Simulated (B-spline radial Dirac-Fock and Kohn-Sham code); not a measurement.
## X-ray scattering factor of Mo⁺

System: the Mo⁺ ion in the configuration 1s2 2s2 2p6 3s2 3p6 3d10 4s2 4p6 4d5.

Level of theory: Dirac-Fock orbitals of the configuration average with a finite nucleus; a radial finite-basis atomic code. f₀ is the Fourier transform of the spherical electron density, S the Waller-Hartree incoherent function, and s = sin θ/λ. The electron scattering factor follows from the Mott-Bethe formula f_e = 0.023934 Å⁻¹·(Z − f₀)/s².

```
s (Å⁻¹)      f₀       S  f_e (Å)
      0  41.000   0.000        –
    0.1  38.467   2.780    8.457
   0.12  37.517   3.655    7.451
   0.14  36.498   4.520    6.719
   0.16  35.438   5.356    6.135
   0.19  33.826   6.543    5.419
   0.23  31.724   8.017    4.649
   0.27  29.756   9.405    4.020
   0.32  27.543  11.055    3.379
   0.37  25.620  12.622    2.864
   0.44  23.373  14.652    2.303
   0.52  21.304  16.693    1.832
   0.61  19.396  18.626    1.454
   0.72  17.387  20.571    1.136
   0.85  15.235  22.509    0.887
   1.01  12.829  24.588    0.684
   1.19  10.540  26.630    0.532
    1.4   8.540  28.653    0.409
   1.66   6.956  30.685    0.304
   1.96   5.915  32.497    0.225
   2.31   5.165  34.093    0.165
   2.73   4.435  35.530    0.121
   3.22   3.635  36.765    0.089
```

f₀ starts at the number of electrons, 41, and has fallen to half at s ≈ 0.56 Å⁻¹. The sum of ⟨r²⟩ over the electrons is 38.63 bohr². For an ion f_e diverges as s goes to zero, because of the net charge.

Values without a named source are computed, but for edge energies of neutral atoms, which are taken from tables.
